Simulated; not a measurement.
Consider the ligand exchange at the Al–N bond: `[NH2][Al]([F])[F]` + `N=C=O` → `O=C=[N][Al]([F])[F]` + NH₃.

Gas-phase electronic energies from the program, PBE0-D4/def2-TZVP geometries. CCSD(T)/CBS is the MP2 limit (def2-TZVPP, def2-QZVPP) plus CCSD(T) − MP2 in def2-TZVPP, frozen cores. This one scheme is used for every species. Functionals use def2-TZVPP. Each species was taken in one conformer, which may not be the lowest.

Task: Is it downhill or uphill in electronic energy at CCSD(T)/CBS, and by how much? (Best estimate.)

Result: The calculation gave: Downhill: ΔE = -44.1 kJ/mol.

Task: What do these levels give: LDA (SPW92), r2SCAN0-D4, r2SCAN, LC-ωPBE, HF/def2-QZVPP, HF/CBS(def2)? (Estimate.)

Result: the program gave: LDA (SPW92) -32.1, r2SCAN0-D4 -45.6, r2SCAN -41.9, LC-ωPBE -41.1, HF/def2-QZVPP -57.2, HF/CBS(def2) -57.2 kJ/mol.

Task: What do rigid-rotor, harmonic-oscillator terms from PBE0-D4/def2-TZVP frequencies (298.15 K, 1 bar) make of the CCSD(T)/CBS value? (Estimate.)

Result: the program gave: ΔZPE = +3.0 kJ/mol, ΔH = -38.9 kJ/mol, ΔS = 2 J/(mol·K), ΔG = -39.5 kJ/mol. Modes under 50 cm⁻¹ make the entropy rough.

Largest T1 diagnostic among the species: 0.018.

From r2SCAN to r2SCAN0 (25 % exact exchange), in def2-TZVPP and without D4, ΔE moves by −3.3 kJ/mol. At CCSD(T), def2-SVP lies −5.9 kJ/mol from the extrapolated value and def2-TZVPP −1.3 kJ/mol. Leaving LDA and LC-ωPBE aside and taking each functional with its dispersion term where it has one, the values, not all of them listed here, spread over 11.7 kJ/mol, from BHLYP-D4 to PBE-D4. LDA lies +4.7 kJ/mol from PBE without D4.

Wall-clock times of runs on species here (4 to 6 atoms): CCSD(T)/def2-SVP single point (4 runs), 0.51 to 5.5 s each on 2 to 4 threads; PBE-D4/def2-TZVPP single point (4 runs), 1 to 2.8 s each on 2 to 4 threads; MP2/def2-QZVPP single point, 7.5 s on 4 threads; PBE0-D4/def2-TZVP vibrational analysis (4 runs), 7.5 s to 2.5 min each on 2 to 4 threads. They ran on AMD EPYC 7R13 or Arm Neoverse V1 (where recorded). Some hosts were shared with other jobs. The program was a development build.
